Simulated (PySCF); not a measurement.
# Highest orbital energy against ionisation energy along the halogens

Calculated with PySCF 2.14, no spin-orbit coupling. Each cell gives −ε(HOMO) / ΔSCF in eV; NIST values include spin-orbit coupling, (s) semi-empirical, (t) theoretical.

| species | UHF | LDA | PBE | PBE0 | r2SCAN | NIST (lowest levels) |
| --- | --- | --- | --- | --- | --- | --- |
| F²⁺ (def2-TZVPPD, non-relativistic) | 63.888 / 62.257 | 51.610 / 63.186 | 51.574 / 62.856 | 54.829 / 62.934 | 52.824 / 63.175 | 62.708 (s) |
| Cl²⁺ (def2-TZVPPD, non-relativistic) | 39.689 / 38.958 | 33.036 / 39.669 | 33.101 / 39.584 | 34.956 / 39.664 | 33.778 / 39.825 | 39.8 ± 0.11 (s) |
| Br²⁺ (def2-TZVPPD, non-relativistic) | 35.152 / 34.588 | 29.446 / 35.261 | 29.410 / 35.076 | 31.063 / 35.185 | 30.016 / 35.398 | 34.871 ± 0.019 |
| I²⁺ (def2-TZVPPD with the def2 core potential (28 electrons), ECP) | 30.347 / 29.891 | 25.568 / 30.516 | 25.500 / 30.313 | 26.925 / 30.430 | 26.037 / 30.608 | 29.57 ± 0.025 |
| At²⁺ (def2-TZVPPD with the def2 core potential (60 electrons), ECP) | 28.654 / 28.239 | 24.180 / 28.855 | 24.076 / 28.626 | 25.428 / 28.743 | 24.590 / 28.888 | 26.58 ± 0.05 (s) |

Problem. How far is −ε(HOMO) from ΔSCF on average for each method, and why?

Solution. UHF 0.76 eV; LDA -6.73 eV; PBE -6.56 eV; PBE0 -4.75 eV; r2SCAN -6.13 eV. Hartree-Fock orbital energies lack relaxation and so exceed the ΔSCF value; semilocal functionals have convex E(N) from self-interaction, so their HOMO lies far too high; exact exchange moves hybrids part of the way back.
